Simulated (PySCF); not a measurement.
H₃Ge, charge +1, singlet, at a GFN2-xTB geometry (a state made from the parent by changing its charge). Base run: TPSS/pcseg-1 in PySCF.

Input for PySCF:
```python
from pyscf import gto, scf, dft

mol = gto.Mole()
mol.atom = '''
    Ge    0.00000000   -0.00000000    0.00000000
    H    -0.88971183   -1.24841201    0.02427913
    H    -0.63613082    1.39498595    0.00780546
    H     1.52584266   -0.14657395   -0.03208459
'''
mol.basis = 'pcseg-1'
mol.charge = 1
mol.verbose = 4
mol.build()

mf = dft.RKS(mol)
mf.xc = 'tpss'
mf.kernel()
mf.analyze()
```

Each row names what was changed in the base input (with any setting that the change needs).

```tsv
change	ΔE vs base (mEh)	fitting functions
base	0.000	-
auxbasis = even-tempered beta=3.0	-4.808	263
auxbasis = default (with mf = mf.density_fit())	-0.020	401
auxbasis = even-tempered beta=1.6	-0.003	592
auxbasis = def2-tzvp-ri	…	…
auxbasis = autoaux	-0.022	388
auxbasis = even-tempered beta=2.0	-0.020	401
auxbasis = cc-pvtz-jkfit	-0.026	297
auxbasis = def2-svp-ri	…	…
auxbasis = cc-pvtz-ri	…	…
```

Problem. What belongs in the gaps?

Solution. 
- auxbasis = def2-tzvp-ri, ΔE vs base (mEh): -9536.9
- auxbasis = def2-tzvp-ri, fitting functions: 204
- auxbasis = def2-svp-ri, ΔE vs base (mEh): -9537.6
- auxbasis = def2-svp-ri, fitting functions: 169
- auxbasis = cc-pvtz-ri, ΔE vs base (mEh): -9243.1
- auxbasis = cc-pvtz-ri, fitting functions: 256

A fitting set is made for a task (jfit for Coulomb, jkfit for Coulomb and exchange, ri for correlation) and for a family of orbital bases.
